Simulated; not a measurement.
These are PBE-D3(BJ)/def2-SVP in values and carry that method's errors. No frequencies were computed at this level; a stability line speaks of the orbitals, not of the geometry.

Input:
```yaml
crystal:
  periodic: [false, false, false]
  atoms:
    - { symbol: Au, position_ang: [0.01196, -0.068128, -0.033526] }
    - { symbol: O, position_ang: [0.936644, 1.965955, 0.621923] }
    - { symbol: H, position_ang: [0.817612, 2.053424, 1.572353] }
    - { symbol: H, position_ang: [0.444109, 2.668967, 0.188007] }
    - { symbol: C, position_ang: [-0.844084, -1.835272, -0.588284] }
    - { symbol: H, position_ang: [-1.046891, -2.473102, 0.26534] }
    - { symbol: H, position_ang: [-0.208761, -2.401249, -1.260661] }
    - { symbol: H, position_ang: [-1.7887, -1.684098, -1.099767] }
basis:
  gaussian: { orbitals: def2-svp }
hamiltonian:
  xc: pbe
  dispersion: d3bj
relax:
  max_steps: 150
```

Output:

```
WARN dft: RAYON_NUM_THREADS=2 ignored (pool sized by the plan → 2); use --threads N
Functional definition: PBE
911 factors; their error is unknown
mean field evaluation 1: about -6842.8435 eV, gradient 7.2e1 eV
mean field evaluation 2: about -6814.1389 eV, gradient 1.2e2 eV
mean field evaluation 4: about -6853.9618 eV, gradient 1.3e1 eV
mean field evaluation 8: about -6854.2911 eV, gradient 4.3e-2 eV
mean field evaluation 16: about -6854.2660 eV, gradient 4.6e-5 eV
mean field -6854.26603596 eV, -251.8896308331 hartree, gradient 4.6e-5 eV, S^2 0.000000; 0 other end points of the search recorded, 0 dependent functions left out
reference -6854.26607594 eV, -251.8896323025 hartree; 19, 19 occupied and 66, 66 virtual orbitals, 911 factors
relax step   1: F+E_penalty+E_count = -6854.38534849 eV  Δ(F+E_penalty+E_count) = +0.000e0 eV  max|allowed force component| = 1.030e0 eV/Å  Δτ_max = 0.0000 Å  (27 SCF iters, accepted)
these checks for a lower state are left out or cut short: starts, cluster_reference, orbital_swaps, neighbouring_geometries, increment
911 factors; their error is unknown
mean field -6854.34332315 eV, -251.8924710849 hartree, gradient 7.3e-6 eV, S^2 0.000000; 0 other end points of the search recorded, 0 dependent functions left out
reference -6854.34336344 eV, -251.8924725656 hartree; 19, 19 occupied and 66, 66 virtual orbitals, 911 factors
relax step   2: F+E_penalty+E_count = -6854.46389461 eV  Δ(F+E_penalty+E_count) = -7.855e-2 eV  max|allowed force component| = 3.438e-1 eV/Å  Δτ_max = 0.0773 Å  (29 SCF iters, accepted)
these checks for a lower state are left out or cut short: starts, cluster_reference, orbital_swaps, neighbouring_geometries, increment
911 factors; their error is unknown
mean field -6854.34900459 eV, -251.8926798742 hartree, gradient 4.6e-6 eV, S^2 0.000000; 0 other end points of the search recorded, 0 dependent functions left out
reference -6854.34904487 eV, -251.8926813544 hartree; 19, 19 occupied and 66, 66 virtual orbitals, 911 factors
relax step   3: F+E_penalty+E_count = -6854.46943420 eV  Δ(F+E_penalty+E_count) = -5.540e-3 eV  max|allowed force component| = 1.101e-1 eV/Å  Δτ_max = 0.0183 Å  (31 SCF iters, accepted)
these checks for a lower state are left out or cut short: starts, cluster_reference, orbital_swaps, neighbouring_geometries, increment
911 factors; their error is unknown
mean field evaluation 32: about -6854.3744 eV, gradient 8.6e-1 eV
mean field -6854.35020831 eV, -251.8927241100 hartree, gradient 4.5e-6 eV, S^2 0.000000; 0 other end points of the search recorded, 0 dependent functions left out
reference -6854.35024862 eV, -251.8927255913 hartree; 19, 19 occupied and 66, 66 virtual orbitals, 911 factors
relax step   4: F+E_penalty+E_count = -6854.47063923 eV  Δ(F+E_penalty+E_count) = -1.205e-3 eV  max|allowed force component| = 3.932e-2 eV/Å  Δτ_max = 0.0085 Å  (30 SCF iters, accepted)
these checks for a lower state are left out or cut short: starts, cluster_reference, orbital_swaps, neighbouring_geometries, increment
911 factors; their error is unknown
mean field -6854.35048287 eV, -251.8927341999 hartree, gradient 4.5e-6 eV, S^2 0.000000; 0 other end points of the search recorded, 0 dependent functions left out
reference -6854.35052318 eV, -251.8927356812 hartree; 19, 19 occupied and 66, 66 virtual orbitals, 911 factors
relax step   5: F+E_penalty+E_count = -6854.47090233 eV  Δ(F+E_penalty+E_count) = -2.631e-4 eV  max|allowed force component| = 6.480e-3 eV/Å  Δτ_max = 0.0032 Å  (31 SCF iters, accepted)
911 factors; their error is unknown
mean field evaluation 64: about -6854.3505 eV, gradient 4.0e-5 eV
mean field -6854.35048287 eV, -251.8927341999 hartree, gradient 8.1e-6 eV, S^2 0.000000; 1 other end points of the search recorded, 0 dependent functions left out
reference -6854.35052318 eV, -251.8927356812 hartree; 19, 19 occupied and 66, 66 virtual orbitals, 911 factors
Total energy: -6854.47094264 eV, -251.8971610147 hartree
Atom 0 at     0.003418    -0.068927    -0.031843 Å, force     0.003598     0.001998     0.000120 eV/Å
Atom 1 at     0.952352     1.909423     0.591066 Å, force     0.001590    -0.000202    -0.000839 eV/Å
Atom 2 at     0.782348     2.000098     1.549850 Å, force    -0.001088    -0.001016     0.000930 eV/Å
Atom 3 at     0.406105     2.610222     0.182546 Å, force    -0.001539    -0.000244    -0.000581 eV/Å
Atom 4 at    -0.838893    -1.812793    -0.580289 Å, force    -0.006480     0.001275     0.002423 eV/Å
Atom 5 at    -1.030371    -2.434752     0.318293 Å, force    -0.000180    -0.000130    -0.000026 eV/Å
Atom 6 at    -0.153972    -2.356747    -1.262793 Å, force     0.004115    -0.001156    -0.002401 eV/Å
Atom 7 at    -1.799098    -1.620028    -1.101445 Å, force    -0.000015    -0.000525     0.000375 eV/Å
Dipole moment:     0.033723     0.774357     0.336979 e Å
```

Cost: very roughly 12 core-seconds.
